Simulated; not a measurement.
Born–Oppenheimer molecular dynamics of Cl2GeH4S (8 atoms, charge 0, multiplicity 1). It starts at the highest image of a converged band. Of that band: Neighbouring images differ by up to 2.3 eV, so the band resolves the path poorly. A vibrational analysis at the climbing image gives one clearly imaginary mode, 1455i cm⁻¹: a first-order saddle point.

Theory: RKS B3LYP-D4/def2-SVP.

| Property | Result |
| --- | --- |
| ensemble | NVE (velocity Verlet) |
| time step | 0.5 fs |
| steps asked | 132 |
| starting velocities drawn for | 100 K |
| seed | 7814 |

Frames 0.5 fs apart, positions in Å, forces in eV/Å.

Velocities at 0 fs (Å/ps):

```
Ge 0.51 -1.05 -0.35
H 7.52 2.79 -5.36
H -21.72 -1.39 -11.57
Cl -0.04 -0.11 0.36
Cl 0.19 1.58 0.43
S -1.36 0.88 0.30
H 19.42 -2.08 -3.36
H -3.60 -3.59 8.54
```

```xyz
8
Properties=species:S:1:pos:R:3:forces:R:3 time_fs=0 energy_less_start_eV=0.000 T=100
Ge -0.269 0.006 -0.100 -0.03 -0.01 0.03
H -0.191 -0.802 1.495 0.01 0.00 -0.04
H 1.168 0.530 0.098 -0.01 0.02 0.03
Cl -0.903 1.355 -1.746 0.00 -0.02 0.00
Cl -0.625 -1.927 -1.027 0.01 -0.04 -0.04
S -2.301 0.662 1.348 0.01 0.05 0.01
H -2.950 -0.399 0.808 0.01 0.00 0.00
H -1.131 -0.298 1.796 -0.01 -0.01 0.01
8
Properties=species:S:1:pos:R:3:forces:R:3 time_fs=0.5 energy_less_start_eV=0.001 T=99
Ge -0.269 0.005 -0.100 -0.18 -0.05 0.02
H -0.187 -0.800 1.492 -0.01 0.00 -0.03
H 1.157 0.529 0.092 0.16 0.08 0.06
Cl -0.903 1.354 -1.746 -0.01 -0.01 0.00
Cl -0.625 -1.926 -1.026 0.01 -0.06 -0.05
S -2.302 0.663 1.348 0.09 0.06 0.05
H -2.940 -0.400 0.807 -0.04 -0.06 -0.03
H -1.133 -0.299 1.800 -0.02 0.03 -0.02
8
Properties=species:S:1:pos:R:3:forces:R:3 time_fs=1 energy_less_start_eV=0.005 T=94
Ge -0.269 0.005 -0.100 -0.33 -0.09 0.01
H -0.183 -0.799 1.490 -0.03 0.00 -0.02
H 1.147 0.528 0.087 0.34 0.14 0.08
Cl -0.903 1.354 -1.746 -0.02 -0.01 -0.01
Cl -0.625 -1.925 -1.026 0.00 -0.07 -0.06
S -2.303 0.663 1.348 0.16 0.07 0.09
H -2.930 -0.401 0.805 -0.08 -0.11 -0.06
H -1.134 -0.301 1.804 -0.04 0.08 -0.05
8
Properties=species:S:1:pos:R:3:forces:R:3 time_fs=1.5 energy_less_start_eV=0.011 T=86
Ge -0.268 0.004 -0.101 -0.46 -0.13 0.00
H -0.180 -0.798 1.487 -0.05 0.00 -0.01
H 1.137 0.528 0.081 0.51 0.20 0.10
Cl -0.903 1.354 -1.745 -0.03 -0.01 -0.01
Cl -0.625 -1.924 -1.026 0.00 -0.09 -0.07
S -2.303 0.664 1.349 0.23 0.07 0.13
H -2.921 -0.403 0.803 -0.13 -0.15 -0.08
H -1.136 -0.303 1.808 -0.06 0.12 -0.07
8
Properties=species:S:1:pos:R:3:forces:R:3 time_fs=2 energy_less_start_eV=0.018 T=77
Ge -0.268 0.004 -0.101 -0.58 -0.17 0.00
H -0.176 -0.796 1.484 -0.06 0.00 -0.01
H 1.129 0.529 0.076 0.66 0.25 0.12
Cl -0.903 1.354 -1.745 -0.04 -0.01 -0.01
Cl -0.625 -1.924 -1.026 -0.01 -0.11 -0.08
S -2.304 0.664 1.349 0.28 0.05 0.17
H -2.912 -0.404 0.801 -0.16 -0.18 -0.10
H -1.138 -0.304 1.812 -0.08 0.17 -0.09
8
Properties=species:S:1:pos:R:3:forces:R:3 time_fs=2.5 energy_less_start_eV=0.025 T=68
Ge -0.268 0.003 -0.101 -0.67 -0.19 0.00
H -0.173 -0.795 1.481 -0.08 0.00 -0.01
H 1.122 0.530 0.071 0.79 0.29 0.14
Cl -0.903 1.354 -1.745 -0.06 -0.01 -0.02
Cl -0.625 -1.923 -1.026 -0.01 -0.13 -0.09
S -2.305 0.664 1.349 0.32 0.03 0.20
H -2.903 -0.406 0.799 -0.18 -0.20 -0.11
H -1.141 -0.305 1.816 -0.11 0.21 -0.11
8
Properties=species:S:1:pos:R:3:forces:R:3 time_fs=3 energy_less_start_eV=0.031 T=61
Ge -0.268 0.003 -0.101 -0.72 -0.21 0.01
H -0.170 -0.793 1.478 -0.09 0.00 -0.01
H 1.117 0.531 0.067 0.87 0.33 0.15
Cl -0.903 1.354 -1.745 -0.07 0.00 -0.02
Cl -0.625 -1.922 -1.025 -0.02 -0.15 -0.11
S -2.305 0.665 1.349 0.36 -0.01 0.22
H -2.894 -0.409 0.796 -0.20 -0.20 -0.11
H -1.143 -0.305 1.819 -0.13 0.25 -0.13
8
Properties=species:S:1:pos:R:3:forces:R:3 time_fs=3.5 energy_less_start_eV=0.034 T=56
Ge -0.268 0.002 -0.101 -0.73 -0.21 0.03
H -0.166 -0.792 1.475 -0.10 0.00 -0.01
H 1.114 0.534 0.063 0.92 0.34 0.15
Cl -0.903 1.354 -1.745 -0.08 0.00 -0.02
Cl -0.624 -1.921 -1.025 -0.03 -0.17 -0.12
S -2.306 0.665 1.349 0.37 -0.06 0.23
H -2.887 -0.412 0.793 -0.20 -0.19 -0.11
H -1.146 -0.305 1.823 -0.16 0.29 -0.14
8
Properties=species:S:1:pos:R:3:forces:R:3 time_fs=4 energy_less_start_eV=0.035 T=55
Ge -0.268 0.002 -0.101 -0.68 -0.20 0.05
H -0.164 -0.791 1.472 -0.10 0.01 -0.02
H 1.113 0.537 0.059 0.92 0.34 0.15
Cl -0.903 1.354 -1.745 -0.09 0.00 -0.02
Cl -0.624 -1.921 -1.025 -0.03 -0.20 -0.14
S -2.306 0.666 1.349 0.38 -0.13 0.24
H -2.879 -0.416 0.790 -0.20 -0.16 -0.09
H -1.149 -0.304 1.825 -0.20 0.34 -0.15
8
Properties=species:S:1:pos:R:3:forces:R:3 time_fs=4.5 energy_less_start_eV=0.033 T=58
Ge -0.267 0.001 -0.102 -0.59 -0.18 0.07
H -0.161 -0.789 1.469 -0.10 0.01 -0.04
H 1.115 0.541 0.055 0.88 0.32 0.14
Cl -0.903 1.354 -1.744 -0.10 0.00 -0.02
Cl -0.624 -1.920 -1.025 -0.04 -0.22 -0.16
S -2.307 0.666 1.350 0.38 -0.21 0.24
H -2.873 -0.420 0.787 -0.19 -0.11 -0.07
H -1.153 -0.302 1.828 -0.24 0.38 -0.16
8
Properties=species:S:1:pos:R:3:forces:R:3 time_fs=5 energy_less_start_eV=0.028 T=65
Ge -0.267 0.001 -0.102 -0.44 -0.14 0.11
H -0.159 -0.788 1.466 -0.10 0.02 -0.06
H 1.118 0.546 0.052 0.80 0.29 0.12
Cl -0.903 1.354 -1.744 -0.11 0.00 -0.02
Cl -0.624 -1.919 -1.025 -0.05 -0.24 -0.17
S -2.307 0.667 1.350 0.36 -0.29 0.23
H -2.866 -0.424 0.783 -0.17 -0.05 -0.04
H -1.157 -0.300 1.830 -0.28 0.42 -0.16
8
Properties=species:S:1:pos:R:3:forces:R:3 time_fs=5.5 energy_less_start_eV=0.021 T=73
Ge -0.267 0.000 -0.102 -0.26 -0.09 0.15
H -0.157 -0.786 1.463 -0.09 0.03 -0.09
H 1.124 0.551 0.049 0.68 0.24 0.10
Cl -0.903 1.354 -1.744 -0.12 0.00 -0.02
Cl -0.624 -1.919 -1.025 -0.05 -0.27 -0.19
S -2.308 0.667 1.350 0.34 -0.38 0.22
H -2.860 -0.429 0.780 -0.15 0.01 -0.01
H -1.162 -0.296 1.831 -0.33 0.46 -0.15
```

Of the whole run (66 fs, mean temperature of the second half 1816 K): The conserved energy stayed within 0.18 meV per atom of its start (net change 0.14 meV per atom), so the integration is sound. The kinetic energy rose, since the run started high on the potential surface and went downhill. It ends in pieces (Cl2GeH2 + H2S), so much of that is their flight and rotation, not heat. A run of 0.066 ps of so small a system gives no equilibrium averages. The orbitals stay closed-shell, which can raise the energy where a bond breaks towards radicals; this wasn't checked here.

Run time: 8.7 min on 2 threads of Intel(R) Xeon(R) Platinum 8259CL CPU @ 2.50GHz (Skylake/Cascade Lake) (shared host), peak memory 0.29 GiB.
